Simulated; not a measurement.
Ag+, 46 electrons, occupied as [Ar] 3d10 4p6 4d10 5d2 (not the ground configuration). Calculated with a radial shooting solver on a logarithmic mesh with Libxc functionals: scalar-relativistic Kohn-Sham, exchange-only LDA, spin-unpolarised, spherical densities, finite nucleus; Fermi nuclear charge, rms radius 4.5454 fm.

Radial electron density D(r) = 4 pi r^2 rho(r):

```
   r/bohr * D(r) (the largest magnitude, 75.1, reaches the edge; | marks zero)
 0.003097 |     *
 0.004231 |         *
 0.005735 |              *
 0.007772 |                      *
  0.01053 |                              *
  0.01428 |                                      *
  0.01935 |                                           *
  0.02622 |                                          *
  0.03554 |                                      *
  0.04855 |                                      *
  0.06579 |                                             *
  0.08917 |                                                      *
   0.1208 |                                                  *
   0.1638 |                                       *
    0.222 |                                       *
   0.3008 |                                           *
   0.4077 |                              *
    0.557 |             *
   0.7549 |           *
    1.023 |           *
    1.387 |      *
    1.879 | *
    2.547 |*
    3.451 *
    4.678 *
     6.39 *
    8.661 *
    11.74 *
```

D(r) has 5 maxima, at r = 0.0220, 0.0966, 0.289, 0.886, 3.99 bohr, and minima at 0.0431, 0.189, 0.659, 3.29 bohr, inside which lie 2.00, 11.21, 29.12, 44.33 electrons.

The run behind this took 0.11 s (wall time) on one thread (processor not recorded).
